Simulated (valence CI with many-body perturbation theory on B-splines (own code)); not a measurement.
## Level structure of Cm⁸³⁺

Level of theory: relativistic CI+MBPT: three valence electrons over a frozen Dirac-Fock core [Ne], radial functions for each j: 11 s, 11 p, 9 d, 7 f, 5 g, 2 h, 1 i, with the one-electron correlation potential Σ1, the two-electron term Σ2, the three-electron term Σ3, Breit, model QED; selected CI, second order for the rest (own B-spline code, finite nucleus).

No measured spectrum was set against this ion. As an estimate, large intervals hold to a few tenths of a per cent, small ones and those within an open d or f shell to about a per cent.

Levels 1 to 45 of 70, with energies above the lowest level, (3s^2 3p1/2) J=1/2. "Leading %" is the weight of the configuration and term that name the level; weights of strongly mixed levels are sums over their largest components and can fall short. In the jj column 3d3/2^4 stands for four electrons in 3d with j = 3/2. Lifetimes count E1, E2, E3, M1 and M2 decay at the calculated energies, and are blank where another channel may lead or the interval is too uncertain; long ones can be off by a factor of two.

| No. | Configuration | Term | J | E (eV) | Leading % | Lifetime | g | Leading jj |
| --- | --- | --- | --- | --- | --- | --- | --- | --- |
| 1 | 3s2.3p | 2P° | 1/2 | 0.0 | 100 |  | 0.630 | 3s^2 3p1/2 (100 %) |
| 2 | 3s.3p2 | 4P | 1/2 | 261.9 | 48 | 12.1 ps | 2.016 | 3s 3p1/2^2 (100 %) |
| 3 | 3s2.3p | 2P° | 3/2 | 1311.7 | 99 | 46.8 ps | 1.309 | 3s^2 3p3/2 (99 %) |
| 4 | 3s.3p2 | 4P | 3/2 | 1528.0 | 86 | 4.95 ps | 1.587 | 3s 3p1/2 3p3/2 (98 %) |
| 5 | 3s.3p2 | 2D | 5/2 | 1554.5 | 64 | 30.6 ps | 1.312 | 3s 3p1/2 3p3/2 (99 %) |
| 6 | 3s.3p2 | 2D | 3/2 | 1576.7 | 37 | 205 fs | 0.963 | 3s 3p1/2 3p3/2 (69 %) |
| 7 | 3s.3p2 | 2P | 1/2 | 1596.9 | 68 | 29.8 fs | 1.292 | 3s 3p1/2 3p3/2 (100 %) |
| 8 | 3s2.3d | 2D | 3/2 | 1645.7 | 67 | 21.1 fs | 0.839 | 3s^2 3d3/2 (67 %) |
| 9 | 3s.3p.3d | 4F° | 3/2 | 1818.0 | 62 | 5.42 ps | 0.631 | 3s 3p1/2 3d3/2 (89 %) |
| 10 | 3p3 | 2P° | 3/2 | 1844.7 | 31 | 306 fs | 1.129 | 3p1/2^2 3p3/2 (63 %) |
| 11 | 3s.3p.3d | 4F° | 5/2 | 1847.1 | 37 | 17.7 ps | 0.995 | 3s 3p1/2 3d3/2 (100 %) |
| 12 | 3s.3p.3d | 4D° | 1/2 | 1887.1 | 53 | 39.5 fs | 0.412 | 3s 3p1/2 3d3/2 (100 %) |
| 13 | 3s2.3d | 2D | 5/2 | 1897.5 | 99 | 875 fs | 1.179 | 3s^2 3d5/2 (99 %) |
| 14 | 3s.3p.3d | 4D° | 3/2 | 1904.9 | 23 | 21.7 fs | 1.255 | 3s 3p1/2 3d3/2 (75 %) |
| 15 | 3s.3p.3d | 4P° | 5/2 | 2119.0 | 38 | 910 fs | 1.340 | 3s 3p1/2 3d5/2 (100 %) |
| 16 | 3p2.3d | 2D | 3/2 | 2134.4 | 43 | 3.53 ps | 0.771 | 3p1/2^2 3d3/2 (99 %) |
| 17 | 3s.3p.3d | 2F° | 7/2 | 2141.2 | 40 | 1.06 ps | 1.217 | 3s 3p1/2 3d5/2 (100 %) |
| 18 | 3s.3p.3d | 2F° | 5/2 | 2155.4 | 50 | 970 fs | 1.024 | 3s 3p1/2 3d5/2 (100 %) |
| 19 | 3s.3p.3d | 2P° | 3/2 | 2159.6 | 39 | 451 fs | 1.113 | 3s 3p1/2 3d5/2 (98 %) |
| 20 | 3p2.3d | 2D | 5/2 | 2430.1 | 36 | 884 fs | 1.179 | 3p1/2^2 3d5/2 (99 %) |
| 21 | 3s.3p2 | 4P | 5/2 | 2854.7 | 64 | 124 fs | 1.433 | 3s 3p3/2^2 (100 %) |
| 22 | 3s.3p2 | 2S | 1/2 | 2907.9 | 67 | 40.9 fs | 1.943 | 3s 3p3/2^2 (99 %) |
| 23 | 3s.3p2 | 2P | 3/2 | 2917.9 | 58 | 20.1 fs | 1.179 | 3s 3p3/2^2 (99 %) |
| 24 | 3p3 | 2D° | 5/2 | 3128.0 | 48 | 98.4 fs | 1.190 | 3s 3p3/2 3d3/2 (52 %) |
| 25 | 3p3 | 4S° | 3/2 | 3142.0 | 41 | 36.3 fs | 1.417 | 3p1/2 3p3/2^2 (75 %) |
| 26 | 3s.3p.3d | 4P° | 1/2 | 3159.1 | 70 | 47.6 fs | 1.996 | 3s 3p3/2 3d3/2 (84 %) |
| 27 | 3s.3p.3d | 4D° | 3/2 | 3161.5 | 38 | 28.1 fs | 1.237 | 3s 3p3/2 3d3/2 (83 %) |
| 28 | 3p3 | 2P° | 1/2 | 3168.9 | 59 | 38.8 fs | 0.773 | 3p1/2 3p3/2^2 (59 %) |
| 29 | 3s.3p.3d | 2F° | 7/2 | 3169.7 | 46 | 54.6 fs | 1.190 | 3s 3p3/2 3d3/2 (99 %) |
| 30 | 3p3 | 2D° | 5/2 | 3174.8 | 33 | 25.7 fs | 1.135 | 3s 3p3/2 3d3/2 (65 %) |
| 31 | 3s.3p.3d | 2D° | 3/2 | 3213.8 | 55 | 18.0 fs | 1.003 | 3s 3p3/2 3d3/2 (91 %) |
| 32 | 3s.3p.3d | 2F° | 5/2 | 3228.6 | 51 | 15.1 fs | 0.990 | 3s 3p3/2 3d3/2 (82 %) |
| 33 | 3s.3p.3d | 2P° | 1/2 | 3240.3 | 52 | 14.0 fs | 0.614 | 3s 3p3/2 3d3/2 (75 %) |
| 34 | 3s.3p.3d | 4F° | 9/2 | 3402.2 | 100 | 94.2 ps | 1.309 | 3s 3p3/2 3d5/2 (100 %) |
| 35 | 3p2.3d | 2F | 5/2 | 3405.1 | 45 | 84.4 fs | 0.944 | 3p1/2 3p3/2 3d3/2 (87 %) |
| 36 | 3p2.3d | 4F | 3/2 | 3418.0 | 41 | 47.4 fs | 0.870 | 3p1/2 3p3/2 3d3/2 (97 %) |
| 37 | 3p2.3d | 4D | 1/2 | 3422.6 | 80 | 39.8 fs | 0.167 | 3p1/2 3p3/2 3d3/2 (100 %) |
| 38 | 3p2.3d | 2G | 7/2 | 3429.8 | 57 | 45.0 fs | 0.993 | 3p1/2 3p3/2 3d3/2 (99 %) |
| 39 | 3s.3p.3d | 2D° | 5/2 | 3432.8 | 45 | 180 fs | 1.333 | 3s 3p3/2 3d5/2 (99 %) |
| 40 | 3s.3p.3d | 4D° | 7/2 | 3443.0 | 47 | 442 fs | 1.263 | 3s 3p3/2 3d5/2 (99 %) |
| 41 | 3s.3p.3d | 2D° | 3/2 | 3450.0 | 44 | 223 fs | 1.124 | 3s 3p3/2 3d5/2 (98 %) |
| 42 | 3s.3d2 | 4F | 3/2 | 3456.4 | 31 | 28.2 fs | 0.876 | 3p1/2 3p3/2 3d3/2 (53 %) |
| 43 | 3p2.3d | 2D | 5/2 | 3460.1 | 25 | 31.3 fs | 1.088 | 3p1/2 3p3/2 3d3/2 (76 %) |
| 44 | 3p2.3d | 2P | 1/2 | 3465.9 | 27 | 39.2 fs | 1.704 | 3p1/2 3p3/2 3d3/2 (76 %) |
| 45 | 3s.3p.3d | 2F° | 7/2 | 3472.3 | 70 | 32.7 fs | 1.184 | 3s 3p3/2 3d5/2 (100 %) |

The ionisation energy to 3s2 1S_0 of the next ion comes out as 12946 eV (NIST: 12950 ± 190 eV (theoretical)). All 70 levels together are meant to be complete up to 3899.7 eV.

The calculation behind this took 78 s of wall time on one thread of Arm Neoverse V2. The host was shared, so the time is rough.
